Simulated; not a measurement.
Program: an electronic-structure code.

input.yaml

```yaml
crystal:
  periodic: [false, false, false]
  atoms:
    - { symbol: B, position_ang: [0.0, 0.0, 0.0] }
    - { symbol: "N", position_ang: [0.0, 0.0, 1.9] }
    - { symbol: H, position_ang: [-0.877, -0.2713, 2.43] }
    - { symbol: H, position_ang: [0.877, 0.2713, 2.43] }
    - { symbol: H, position_ang: [1.0305, 0.0, -0.595] }
    - { symbol: H, position_ang: [-1.0305, 0.0, -0.595] }
    - { symbol: O, position_ang: [-0.2139, 1.6086, 0.5392] }
    - { symbol: Si, position_ang: [-1.6303, 2.498, 0.3801] }
    - { symbol: H, position_ang: [-2.6472, 1.6816, -0.2764] }
    - { symbol: H, position_ang: [-2.106, 2.8972, 1.7014] }
    - { symbol: H, position_ang: [-1.3702, 3.6891, -0.4232] }
    - { symbol: H, position_ang: [-0.1432, 1.0772, 1.5734] }
basis:
  gaussian: { orbitals: "6-31G*" }
hamiltonian:
  xc: b3lyp
neb:
  order_check: false
  images: 9
  f_tol: 0.05
  max_iterations: 8
  final_atoms:
    - { symbol: B, position_ang: [0.0, 0.0, 0.0] }
    - { symbol: "N", position_ang: [0.0, 0.0, 1.9] }
    - { symbol: H, position_ang: [-0.877, -0.2713, 2.43] }
    - { symbol: H, position_ang: [0.877, 0.2713, 2.43] }
    - { symbol: H, position_ang: [1.0305, 0.0, -0.595] }
    - { symbol: H, position_ang: [-1.0305, 0.0, -0.595] }
    - { symbol: O, position_ang: [-0.2139, 1.6086, 0.5392] }
    - { symbol: Si, position_ang: [-1.6303, 2.498, 0.3801] }
    - { symbol: H, position_ang: [-2.6472, 1.6816, -0.2764] }
    - { symbol: H, position_ang: [-2.106, 2.8972, 1.7014] }
    - { symbol: H, position_ang: [-1.3702, 3.6891, -0.4232] }
    - { symbol: H, position_ang: [-0.1432, 1.0772, 1.5734] }
  initial_path: idpp
```

Command:

```bash
$ dft run input.yaml --threads 1 --pin off --max-ram 2048MiB --backend cpu --events-out ev --progress --plain --runs-dir out
```

Question: What does the program answer?

Answer: The program refused the input.

```
Error: invalid value for `neb.final_atoms`: is identical to crystal.atoms — the two endpoints must differ for a path to exist
```

Cost: the B3LYP/6-31G* path search behind this (12 atoms in its input) lasted 0.02 s of wall time on one thread of Arm Neoverse V2. The host was shared with other jobs. The program was a development build.
